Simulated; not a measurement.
The gradient vanishes at this geometry of SnCl3.

```xyz
4

Sn     0.1127     0.5270     0.3239
Cl     2.0940    -0.4021    -0.4816
Cl    -0.9333    -1.0714     1.6613
Cl    -1.2736     0.9464    -1.5036
```
Charge 0, spin multiplicity 2.

### Question
A frequency calculation with PBE0/def2-TZVP with def2 ECPs, unrestricted as run follows. What does it show?

### Answer
Minimum. Harmonic wavenumbers (cm⁻¹): 97, 97, 118, 344, 366, 366. No other multiplicity that converged ends lower. At this point <S²> = 0.75. Spin–orbit coupling is left out, which matters for heavy atoms.
